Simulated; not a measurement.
Values are calculated unless marked as measured or tabulated.
All-electron atom: the californium ion Cf2+ in [Rn] 5f9 7s1 (not the ground configuration).

Level of theory: Dirac Kohn-Sham, PBEsol, spin-unpolarised, spherical densities, finite nucleus; open shells fill j = l - 1/2 first; Fermi nuclear charge, rms radius 5.84 fm (estimated from 0.836 A^(1/3) + 0.57 fm) (a radial shooting solver on a logarithmic mesh with Libxc functionals).

Energy parts (eV):
| part | energy |
|---|---|
| total | -899799.33 |
| kinetic | 1141948.18 |
| electron-nucleus | -2358098.76 |
| Hartree | 330792.49 |
| exchange-correlation | -14441.24 |

Orbitals (lengths in bohr, moments of r in powers of bohr):
orbital,occ.,eigenvalue (eV),<1/r>
1s1/2,2,-135085.1,137.7
2s1/2,2,-25871.49,35.36
2p1/2,2,-25040.71,35.40
2p3/2,4,-19777.67,24.53
3s1/2,2,-6675.236,12.77
3p1/2,2,-6287.394,12.69
3p3/2,4,-5054.829,9.807
3d3/2,4,-4439.929,9.712
3d5/2,6,-4199.370,9.170
4s1/2,2,-1775.737,5.480
4p1/2,2,-1595.868,5.376
4p3/2,4,-1264.282,4.386
4d3/2,4,-978.5443,4.212
4d5/2,6,-919.0169,4.021
4f5/2,6,-542.4571,3.778
4f7/2,8,-526.1409,3.706
5s1/2,2,-420.0066,2.479
5p1/2,2,-346.4820,2.369
5p3/2,4,-261.9846,1.992
5d3/2,4,-153.9510,1.773
5d5/2,6,-141.3677,1.697
6s1/2,2,-75.3480,1.041
6p1/2,2,-53.3071,0.9275
6p3/2,4,-39.5863,0.7674
5f5/2,6,-24.6996,1.188
5f7/2,3,-22.9786,1.153
7s1/2,1,-17.0689,0.3973
6d3/2,0,-16.2025,0.5213
6d5/2,0,-15.2667,0.4944
7p1/2,0,-12.5413,0.3342
7p3/2,0,-10.7413,0.2925

The highest occupied level is 7s1/2 at -17.069 eV. The electron density at the nucleus is 1.026e+07 e/bohr^3.

The run behind this needed 0.3 s (wall time) on one thread (processor not recorded).
